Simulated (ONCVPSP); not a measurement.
PW91 ONCV dataset for hydrogen, scalar-relativistic all-electron reference.

- Element: H
- Generator: ONCVPSP 4.0.1
- Type: optimised norm-conserving Vanderbilt (ONCV)
- Functional: PW91
- Relativity: scalar-relativistic
- Frozen core: none
- Valence charge: 1
- Reference configuration: 1s1
- Partial waves: 1s: rc 1.25 bohr, ncon 4, nbas 8, qcut 6.3 1/bohr, 3 projectors, debl 3.5 Ha; p scattering state at 0.06 Ha: rc 0.95 bohr, ncon 4, nbas 7, qcut 8.7 1/bohr, 2 projectors, debl 2.6 Ha
- Local potential: polynomial inside 0.80 bohr (lpopt 5, dvloc0 0 Ha)
- Core correction: none

Problem. Estimate the cutoffs (Ha) at which the residual kinetic energy of the hardest occupied pseudo-wave falls to 1 and 0.1 mHa per electron.

Solution. 13 Ha and 19 Ha.

Problem. What does a ghost test show?

Solution. No bound ghost flagged; no localised positive-energy state flagged.

The ONCVPSP run behind this took 2.7 s on one thread (processor not recorded).
